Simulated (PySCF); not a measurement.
Al(F)2(OH)(HOMe) (CH5AlF2O2), SMILES CO.[OH][Al]([F])[F] (of its parts, which are bonded in the computed structure), neutral, multiplicity 1.

Geometry optimised at TPSSh-D3(BJ)/def2-SVP. The structure was generated by enumeration; whether it is a known compound was not checked. The values are those of a single conformer.

Method: PySCF with TDA-B3LYP/def2-SVPD.

Vertical excitations. The molecule is in vacuum.

### Question
Estimate the UV-visible absorptions. (An estimate is asked for; the answer gives what the named calculation found.)

### Answer

| state | energy (eV) | λ (nm) | f | main pairs |
|---|---|---|---|---|
| S1 | 6.96 | 178 | 0.034 | HOMO→LUMO 97 % |
| S2 | 7.58 | 164 | 0.067 | HOMO−1→LUMO 98 % |
| S3 | 8.00 | 155 | 0.009 | HOMO→LUMO+1 77 %, HOMO→LUMO+2 18 % |
| S4 | 8.29 | 149 | 0.001 | HOMO−2→LUMO 88 % |
| S5 | 8.52 | 146 | 0.010 | HOMO→LUMO+2 64 %, HOMO→LUMO+1 14 % |
| S6 | 8.59 | 144 | 0.025 | HOMO−3→LUMO 82 % |
| S7 | 8.74 | 142 | 0.006 | HOMO−1→LUMO+1 49 %, HOMO−4→LUMO 26 %, HOMO→LUMO+2 8 % |
| S8 | 8.76 | 142 | 0.007 | HOMO−4→LUMO 65 %, HOMO−1→LUMO+1 21 % |
| S9 | 8.86 | 140 | 0.002 | HOMO→LUMO+3 79 % |
| S10 | 9.01 | 138 | 0.066 | HOMO−5→LUMO 94 % |
| T1 | 6.70 | 185 | 0 | HOMO→LUMO 91 % |
| T2 | 7.30 | 170 | 0 | HOMO−1→LUMO 92 % |
| T3 | 7.84 | 158 | 0 | HOMO→LUMO+1 65 %, HOMO→LUMO+2 23 % |
| T4 | 7.99 | 155 | 0 | HOMO−2→LUMO 73 % |
Triplets are in the Tamm–Dancoff approximation.
